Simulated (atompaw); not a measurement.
## berkelium: PAW (atompaw) pseudisation with PBE, scalar-relativistic reference atom.

atompaw 4.2.0.5 input, output lines left out:

```
Bk 97
GGA-PBE scalarrelativistic loggrid 2001 logderivrange -8 5 326
7 7 6 5 0 0
7 0 0
7 1 0
6 2 0
5 3 8
0 0 0
c
c
c
c
c
v
v
c
c
c
c
v
v
c
c
c
v
c
v
3
3.00 2.70 2.75 2.20
n
n
y
0.3
n
y
-1.6
n
custom polynom gramschmidtortho besselshape
bessel
1.65
2.00
2.25
3.00
3.00
2.65
1.65
1.65
```

All-electron outer shells of the reference configuration (PBE, scalar-relativistic, ld1.x):

```tsv
shell	level (eV)	outermost node (bohr)	outermost maximum (bohr)
5p	-281.83	0.37	0.64
5d	-150.69	0.39	0.71
6s	-82.45	0.70	1.21
6p	-50.55	0.80	1.46
5f	-31.80	0.39	0.89
7s	-23.61	1.54	2.82
6d	-23.25	0.95	2.01
7p	-16.76	1.92	3.54
```

Problem. Does the generator finish with these settings?

Solution. Yes, a potential is produced.

Problem. Estimate the cutoffs (Ry, on a coarse ladder) from which the occupation-weighted sum of valence levels, in a spherical-Bessel basis at the reference potential, stays within 10 and 1 mRy of its value at 400 Ry.

Solution. 70 Ry and 120 Ry.

Problem. Does the potential have ghost states?

Solution. No extra level below or beside the all-electron valence levels (s, p, d, f tested).

Problem. Is the overlap operator S = 1 + Σ q|β⟩⟨β| positive definite (Bessel basis up to 400 Ry)?

Solution. Yes: its lowest eigenvalue is 0.45 (s channel).

Problem. Which valence shell sets the plane-wave cutoff?

Solution. 5f: its level needs 80 Ry to come within 1 mRy, against 25 Ry for 6s.

Cost: the atompaw run behind this took 14 s of wall time on one thread (processor not recorded).
